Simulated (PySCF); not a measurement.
# CH$_{6}$Si$_{3}$ (charge 0, multiplicity 1)

Method: PBE0-D3(BJ)/def2-TZVP (PySCF). In this run the bonds changed from the drawn structure [SiH2]=[Si]1C[SiH2]1.

```json
{
 "HOMO": "-5.95 eV",
 "dipole_moment": "1.18 D",
 "LUMO": "-2.59 eV",
 "HOMO–LUMO gap": "3.36 eV",
 "total_energy": "-909.7604 Ha",
 "cost": "about 50 core-seconds (a rough figure)"
}
```

```xyz
10

Si     1.6028     0.5099     0.1969
Si     0.7593    -0.5807    -1.6535
C     -0.7321    -1.1664    -0.6365
Si    -0.8023     0.6224     0.0265
H      1.6909     0.0047     1.5997
H      2.4853     1.6900     0.0167
H     -1.5568    -1.5461    -1.2369
H     -0.5955    -1.7748     0.2617
H     -1.2863     0.6284     1.4296
H     -1.5653     1.6127    -0.7696
```
